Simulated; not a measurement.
Reaction (formal exchange of groups at a C–O bond): `C#CO[SiH3]` + `Cl[CH2][SnH3]` → `C#C[CH](Cl)[SnH3]` + `O[SiH3]`

Computed with an electronic-structure code on PBE0-D4/def2-TZVP structures; ΔE is electronic, products minus reactants. CBS: MP2 limit from def2 TZ/QZ plus the TZ coupled-cluster correction, frozen cores. Functionals use def2-TZVPP. B3LYP here is the variant with VWN-RPA as its local correlation; programs differ in this. def2 core potentials past Kr. For Sn outer-core shells are correlated without core-valence functions, which leaves a few kJ/mol of doubt a bond.

(1) Is it downhill or uphill in electronic energy at CCSD(T)/CBS, and by how much? (An estimate is asked.)

(2) What do these levels give: r2SCAN-D4, PBE0-D4, B3LYP-D4, r2SCAN, B3LYP, HF/def2-TZVPP, SCS-MP2/def2-TZVPP, CCSD(T)/def2-TZVPP, HF/def2-QZVPP, MP2/def2-QZVPP, HF/CBS(def2), MP2/CBS(def2)? (Estimate.)

Largest T1 diagnostic among the species: 0.013.

## Answers

(1) The program gave: Downhill: ΔE = -74.7 kJ/mol.

(2) The program gave: r2SCAN-D4 -67.0, PBE0-D4 -64.5, B3LYP-D4 -64.6, r2SCAN -66.2, B3LYP -59.8, HF/def2-TZVPP -54.9, SCS-MP2/def2-TZVPP -75.4, CCSD(T)/def2-TZVPP -72.2, HF/def2-QZVPP -54.6, MP2/def2-QZVPP -82.3, HF/CBS(def2) -54.6, MP2/CBS(def2) -83.5 kJ/mol.

In def2-TZVPP, CCSD(T) changes the Hartree–Fock value by −17.3 kJ/mol (the triples alone add −2.4 kJ/mol) and MP2 changes it by −26.1 kJ/mol. The D4 term adds −4.9 kJ/mol with B3LYP and −2.7 kJ/mol with PBE0; it sums over pairs of atoms, weighted by their polarisabilities, and B3LYP, whose exchange is more repulsive, gets the larger term.

Wall-clock times of runs on species here (6 to 10 atoms): PBE0-D4/def2-TZVPP single point (4 runs), 1 to 2.9 s each on 2 to 4 threads; r2SCAN-D4/def2-TZVPP single point (4 runs), 2 to 4.9 s each on 2 to 4 threads; PBE0-D4/def2-TZVP relaxation (4 runs), 6 to 35 s each on 2 to 4 threads; PBE0-D4/def2-TZVP vibrational analysis (3 runs), 22 s to 1.7 min each on 2 threads. The processor was Arm Neoverse V2 (where recorded). Some hosts were shared, so the times are rough. The program was a development build.
